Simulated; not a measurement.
Species: Gd4+. Configuration: [Kr] 4d10 4f7 5s1 5p6 (not the ground configuration).

All-electron calculation, scalar-relativistic Kohn-Sham, PBE, spin-polarised, spherical densities, finite nucleus; open shells are filled with parallel spins first (spin-orbit coupling, left out, can overturn this in heavy ions); Fermi nuclear charge, rms radius 5.1569 fm. Program: a radial shooting solver on a logarithmic mesh with Libxc functionals.

Energy parts (eV):
part                      energy
total                 -306570.34
kinetic                329145.54
electron-nucleus      -745331.93
Hartree                116357.44
exchange-correlation    -6741.39

Orbitals (lengths in bohr, moments of r in powers of bohr; <r^-3> diverges for s and p1/2):
1s up: occ. 1; eigenvalue (eV) -50137.04
1s down: occ. 1; eigenvalue (eV) -50136.93
2s up: occ. 1; eigenvalue (eV) -8313.081
2s down: occ. 1; eigenvalue (eV) -8312.965
2p up: occ. 3; eigenvalue (eV) -7403.010; <r^-3> 11420
2p down: occ. 3; eigenvalue (eV) -7402.906; <r^-3> 11420
3s up: occ. 1; eigenvalue (eV) -1875.872
3s down: occ. 1; eigenvalue (eV) -1873.093
3p up: occ. 3; eigenvalue (eV) -1593.854; <r^-3> 2394
3p down: occ. 3; eigenvalue (eV) -1591.086; <r^-3> 2400
3d up: occ. 5; eigenvalue (eV) -1221.145; <r^-3> 322.9
3d down: occ. 5; eigenvalue (eV) -1219.009; <r^-3> 323.8
4s up: occ. 1; eigenvalue (eV) -413.3181
4s down: occ. 1; eigenvalue (eV) -406.8598
4p up: occ. 3; eigenvalue (eV) -320.3760; <r^-3> 534.5
4p down: occ. 3; eigenvalue (eV) -313.9433; <r^-3> 533.7
4d up: occ. 5; eigenvalue (eV) -191.7414; <r^-3> 60.33
4d down: occ. 5; eigenvalue (eV) -185.2983; <r^-3> 60.19
5s up: occ. 1; eigenvalue (eV) -91.6020
5s down: occ. 0; eigenvalue (eV) -87.2544
5p up: occ. 3; eigenvalue (eV) -67.6656; <r^-3> 83.87
5p down: occ. 3; eigenvalue (eV) -64.2326; <r^-3> 77.41
4f up: occ. 7; eigenvalue (eV) -52.2054; <r^-3> 8.424
4f down: occ. 0; eigenvalue (eV) -46.0921; <r^-3> 8.180
5d up: occ. 0; eigenvalue (eV) -37.7576; <r^-3> 6.270
5d down: occ. 0; eigenvalue (eV) -35.8958; <r^-3> 5.492
6s up: occ. 0; eigenvalue (eV) -32.1624
6s down: occ. 0; eigenvalue (eV) -31.3425
6p up: occ. 0; eigenvalue (eV) -25.6232; <r^-3> 18.71

The highest occupied level is 4f up at -52.205 eV. The configuration is held as typed, so some empty levels lie below it. Spin moment in Bohr magnetons: 8. The spin density at the nucleus is 314.2 e/bohr^3 (1s 1.1, 2s -0.6, 3s -17.0, 4s 2.5, 5s 328.3). Summed over all electrons, <r^2> = 31.71 bohr^2, which gives a Langevin (diamagnetic) susceptibility term of -25.1 x 10^-6 cm^3/mol. The density falls to 0.001 e/bohr^3 at r = 3.12 bohr. The electron density at the nucleus is 6.579e+05 e/bohr^3 (large components only).

Timing: the calculation behind this took 0.24 s of wall time on one thread (processor not recorded).
